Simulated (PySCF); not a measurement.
PySCF 2.14 output of a UHF calculation on a single atom or ion in cc-pVDZ-X2C (9s8p6d4f1g, 100 functions), with the spin-free X2C one-electron Hamiltonian (Gaussian nucleus):

```
SCF conv_tol = 1e-09
number electrons alpha = 50  beta = 44
cycle= 1 E= -29566.1926944449  delta_E= -0.00504  |g|= 0.0179  |ddm|= 0.0726
cycle= 2 E= -29566.1928408282  delta_E= -0.000146  |g|= 0.00485  |ddm|= 0.0169
cycle= 3 E= -29566.1928632898  delta_E= -2.25e-05  |g|= 0.0014  |ddm|= 0.00879
cycle= 4 E= -29566.1928655774  delta_E= -2.29e-06  |g|= 0.000815  |ddm|= 0.00399
cycle= 5 E= -29566.1928660835  delta_E= -5.06e-07  |g|= 0.000225  |ddm|= 0.00196
cycle= 6 E= -29566.1928663456  delta_E= -2.62e-07  |g|= 9.26e-05  |ddm|= 0.00232
cycle= 7 E= -29566.1928664131  delta_E= -6.75e-08  |g|= 5.32e-05  |ddm|= 0.00114
cycle= 8 E= -29566.1928664537  delta_E= -4.06e-08  |g|= 2.66e-05  |ddm|= 0.000757
cycle= 9 E= -29566.1928664651  delta_E= -1.14e-08  |g|= 5.23e-06  |ddm|= 0.000591
cycle= 10 E= -29566.1928664652  delta_E= -1.35e-10  |g|= 2.05e-06  |ddm|= 5.26e-05
converged SCF energy = -29566.1928664652  <S^2> = 12.013038  2S+1 = 7.0037242
```

The run itself started from symmetry-adapted Hartree-Fock orbitals and held the occupation by maximum overlap, so the iterations belong to that start.

Task: Which element, charge and spin multiplicity is this?

Result: Pu (plutonium, neutral), multiplicity 7; the state was [Rn] 5f6 7s2, high-spin 7F determinant.

Spin-orbit coupling, absent here, splits the open shell strongly.
